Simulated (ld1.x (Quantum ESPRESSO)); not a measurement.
## Building the PAW potential for N (PBE, scalar-relativistic).

The input file (ld1.x (Quantum ESPRESSO) 7.5):

```
&input
   title='N', zed=7., rel=1, dft='PBE', iswitch=3,
   config='[He] 2s2 2p2',
   nld=2, rlderiv=2.85, eminld=-4.0, emaxld=5.0, deld=0.02
 /
 &inputp
   pseudotype=3, lpaw=.true., tm=.true., lloc=-2, rcloc=1.05,
   nlcc=.false.,
   which_augfun='PSQ', rmatch_augfun_nc=.true.,
   file_pseudopw='N.UPF', file_wfcaegen='ae.wfc', file_wfcncgen='nc.wfc', file_beta='beta', file_chi='chi', file_wfcusgen='us.wfc'
 /
4
2S  1  0   2.00   0.00  0.55  0.70  0.0
2S  1  0   0.00  -1.20  0.55  0.70  0.0
2P  2  1   2.00   0.00  2.35  2.60  0.0
2P  2  1   0.00   0.35  2.35  2.60  0.0
 &test
   configts(1)='2s2 2p2'
 /
```

Command:

```bash
ld1.x < N.in > N.out
```

Resulting log (shortened: banner, matrices, multipoles, cross overlaps and the repeated all-electron block are left out):

```
Program LD1 v.7.5
     --------------------------- All-electron run ----------------------------

     N
     scalar relativistic calculation

     atomic number is  7.00
     dft =PBE   lsd =0 sic =0 latt =0  beta=0.20 tr2=1.0E-14
     Exchange-correlation= PBE
                           (   1   4   3   4   0   0   0)
     mesh =1085 r(mesh) =  99.89202 a.u. xmin = -7.00 dx = 0.01250
     1 Ry =  13.60569312 eV, c = 137.03599908

     n l     nl                  e(Ry)          e(Ha)          e(eV)
     1 0     1S 1( 2.00)       -29.5229       -14.7614      -401.6791
     2 0     2S 1( 2.00)        -2.3859        -1.1930       -32.4622
     2 1     2P 1( 2.00)        -1.5206        -0.7603       -20.6884

     final scf error:  1.6E-15 reached in  19 iterations

     Etot =    -107.907526 Ry,     -53.953763 Ha,   -1468.156688 eV

     Ekin =     107.738032 Ry,      53.869016 Ha,    1465.850603 eV
     Encl =    -247.794457 Ry,    -123.897228 Ha,   -3371.415339 eV
     Eh   =      44.521546 Ry,      22.260773 Ha,     605.746486 eV
     Exc  =     -12.372647 Ry,      -6.186323 Ha,    -168.338437 eV

     normalization and overlap integrals

     s(1S/1S) =  1.000000  <r> =   0.2296  <r2> =    0.0713  r(max) =   0.1483
     s(2S/2S) =  1.000000  <r> =   1.2447  <r2> =    1.8543  r(max) =   0.9916
     s(2P/2P) =  1.000000  <r> =   1.2761  <r2> =    2.0630  r(max) =   0.9200

     ------------------------ End of All-electron run ------------------------

     --------------------- Generating PAW atomic setup --------------------

      Generating local potential from pseudized AE potential:
      Matching radius rcloc =   1.0500
      Enforcing V''(0)=0 (lloc=-2)

      Local pseudo, rcloc= 1.056 Estimated cut-off energy=    26.63 Ry

      Computing core charge for PAW:

       r > 0.42 : true rho core
       r < 0.42 : rho core = a sin(br)/r    a=   7.11  b=   6.12

      Integrated core pseudo-charge :   0.70
      Wfc-us  2S rcutus= 0.708  Estimated cut-off energy=    81.28 Ry
      Wfc-us  2S rcutus= 0.708  Estimated cut-off energy=    82.70 Ry
      Wfc-us  2P rcutus= 2.596  Estimated cut-off energy=    12.46 Ry
      Wfc-us  2P rcutus= 2.596  Estimated cut-off energy=    10.50 Ry

     Required augmentation: PSQ   radius:    2.600000

     Q pseudized with Bessel functions
     Expected ecutrho=     556.8762 due to l1=  0   l2=  1

     Estimated PAW energy =  -26.609900 Ryd

     ------------------- End of pseudopotential generation -------------------

     Computing logarithmic derivative in   2.85154
     Computing logarithmic derivative in   2.85154
     Computing the partial wave expansion
     R is outside the sphere for l=    0 j= 0.00
     R is outside the sphere for l=    0 j= 0.00
     R is outside the sphere for l=    1 j= 0.00
     R is outside the sphere for l=    1 j= 0.00

     ---------------------- Testing the pseudopotential ----------------------

     N
     scalar relativistic calculation

     atomic number is  7.00   valence charge is  5.00
     dft = SLA  PW   PBX  PBC   lsd =0 sic =0 latt =0  beta=0.20 tr2=1.0E-14
     mesh =1085 r(mesh) =  99.89202 xmin = -7.00 dx = 0.01250

     n l     nl             e AE (Ry)        e PS (Ry)    De AE-PS (Ry)
     1 0     2S   1( 2.00)       -2.38592       -2.38595        0.00002
     2 1     2P   1( 2.00)       -1.52057       -1.52057        0.00000

     eps = 4.3E-15  iter =  4

     Etot =    -107.907526 Ry,     -53.953763 Ha,   -1468.156688 eV
     Etotps =   -26.609944 Ry,     -13.304972 Ha,    -362.046733 eV

     Ekin =      19.478643 Ry,       9.739322 Ha,     265.020444 eV
     Encl =     -45.310966 Ry,     -22.655483 Ha,    -616.487093 eV
     Ehrt =      11.595022 Ry,       5.797511 Ha,     157.758315 eV
     Ecxc =     -12.372644 Ry,      -6.186322 Ha,    -168.338398 eV

     ---------------------- End of pseudopotential test ----------------------
```

Generation and configuration tests took about 1.6 s on one core of a shared server CPU.
